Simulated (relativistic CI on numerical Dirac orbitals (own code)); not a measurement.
A reference radial Dirac CI calculation of Ac23+ gave the lowest total energy -25504.24924 Ha in 12 SCF steps, from this input:

```
atom Ac  Z=89  charge=23  electrons=66
nucleus A=227  rms_radius_fm=5.6697
hamiltonian dirac-coulomb  breit=on  qed=on  c_scale=1
orbitals kli  potential=per-configuration
slater_scale 1
correlation none
mixing on
grid step=0.0125 r_max=8.4
scf mixing=0.4 start=green max_iterations=150 tolerance=2e-08 node_fill=0.05
configurations
  [Kr] 4d10 4f14 5s2 5p4
end
```

One setting was then changed (and the iteration limit cut to 83), and the output read:

```
SCF 1: [Kr] 4d10 4f14 5s2 5p4
 iter      energy (Ha)   residual   last orbital (Ha)
    1    -25178.940785   8.26e+00    -42.68485
    2    -25490.679617   3.91e+00    -31.86355
    3    -25550.886362   6.04e-01    -23.95650
    4    -25559.300180   4.36e-01    -24.20076
    5    -25558.491000   5.64e-02    -23.30139
    6    -25558.250855   2.44e-03    -23.25484
    7    -25558.252396   1.88e-03    -23.24057
    8    -25558.259851   2.44e-04    -23.24174
    9    -25558.261324   5.60e-05    -23.24197
   10    -25558.261099   1.94e-06    -23.24190
   11    -25558.261106   8.85e-08    -23.24190
   12    -25558.261106   3.25e-09    -23.24190
orbital energies (Ha): 4p3/2 -50.8728  4d3/2 -42.2319  4d5/2 -40.9535  4f5/2 -29.7034  4f7/2 -29.3814  5s -27.2669  5p1/2 -25.1134  5p3/2 -23.2419
configuration averages (Ha): Dirac-Coulomb, Breit, QED
  5p4                         -25558.261106   32.831540   23.189696
levels: no., configuration, term, J, E (cm-1), weight
   1 5p4                    3P   2                0.0  0.70
   2 5p4                    1S   0            43574.8  0.62
   3 5p4                    3P   1           422914.5  1.00
   4 5p4                    1D   2           445625.6  0.70
   5 5p4                    3P   0           887735.4  0.62
lowest total energy -25503.584959 Ha
end: converged
```

Problem. Which setting was changed?
A. Breit term
B. start potential
C. configuration list
D. node fill of the KLI weights

Solution. D. The node fill of the KLI weights 5. This setting is bad on purpose; its numbers may not be properties of the ion.
